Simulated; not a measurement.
All-electron atom: Rf+ in [Rn] 5f14 6d1 7s2.

Calculated with a radial shooting solver on a logarithmic mesh with Libxc functionals: scalar-relativistic Kohn-Sham, SOGGA, spin-unpolarised, spherical densities, finite nucleus; Fermi nuclear charge, rms radius 5.95 fm (estimated from 0.836 A^(1/3) + 0.57 fm).

Energy parts (eV):
total: -1046308.55
kinetic: 1308439.02
electron-nucleus: -2719829.98
Hartree: 380943.68
exchange-correlation: -15861.27

Orbitals (lengths in bohr, moments of r in powers of bohr):
| orbital | occ. | eigenvalue (eV) | <r> |
|---|---|---|---|
| 1s | 2 | -157604.5 | 0.01124 |
| 2s | 2 | -30977.94 | 0.04713 |
| 2p | 6 | -24417.14 | 0.04577 |
| 3s | 2 | -8123.719 | 0.1222 |
| 3p | 6 | -6350.700 | 0.1295 |
| 3d | 10 | -5097.365 | 0.1187 |
| 4s | 2 | -2219.390 | 0.2616 |
| 4p | 6 | -1643.433 | 0.2876 |
| 4d | 10 | -1165.818 | 0.2970 |
| 4f | 14 | -695.3551 | 0.2851 |
| 5s | 2 | -531.9167 | 0.5252 |
| 5p | 6 | -344.6825 | 0.5997 |
| 5d | 10 | -177.7592 | 0.6882 |
| 5f | 14 | -25.8467 | 0.9399 |
| 6s | 2 | -85.5884 | 1.140 |
| 6p | 6 | -41.7182 | 1.452 |
| 6d | 1 | -9.3402 | 2.442 |
| 7s | 2 | -12.4023 | 3.023 |
| 7p | 0 | -6.2320 | 4.271 |

The highest occupied level is 6d at -9.340 eV. The density falls to 0.001 e/bohr^3 at r = 4.55 bohr.

Run time: the run behind this took 0.27 s of wall time on one thread (processor not recorded).
